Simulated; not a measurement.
One composition, many first guesses: C3H5Cl, drawn as C=C(C)Cl. Multiplicity 1 throughout.

Each start was first relaxed at a cheaper level, as named. Atoms are numbered as in the pre-relaxed start A:

```xyz
9

C      0.9646     1.3728    -0.8104
C     -0.0811     0.8554    -0.5292
C     -1.3381     0.2225    -0.1844
Cl     1.6828    -1.6846     1.0955
H      1.8919     1.8311    -1.0595
H      1.8991    -2.7545     1.7633
H     -1.9638     0.8958     0.4060
H     -1.1624    -0.6824     0.4020
H     -1.8930    -0.0560    -1.0833
```
Charge 0, spin multiplicity 1.

The numbers are results of frozen-core MP2/def2-TZVP, restricted, not measurements.

```csv
,start,first stationary point,final structure,point group,ΔE (kcal/mol)
A,positions of C1 and Cl4 exchanged; pre-relaxed with PBE0-D3(BJ)/def2-TZVP,very flat minimum,"complex of C3H4 + ClH (closest contact Cl···H 3.1 Å), C#CC.Cl",Cs,29.3
B,"every atom displaced at random, sigma 0.10 A; pre-relaxed with PBE0-D3(BJ)/def2-TZVP",minimum,same bonds,Cs,0.0
C,bond C3-H7 stretched by 1.4 A; pre-relaxed with PBE0-D3(BJ)/def2-TZVP,minimum,same bonds,Cs,0.0
```

ΔE is the electronic energy of the final structure above the lowest one found. Bonds are judged by distance (1.2 times the sum of covalent radii, 1.32 for bridging hydrogen, 1.5 where pieces are held stiffly; atoms across a flat four-ring of two O, N, S or halogen bridges, and doubly bridged s-block atoms, are not joined). An optimiser finds the nearest stationary point, so a lower structure may exist.
A: Distances between the pieces and their soft modes are only loosely converged.
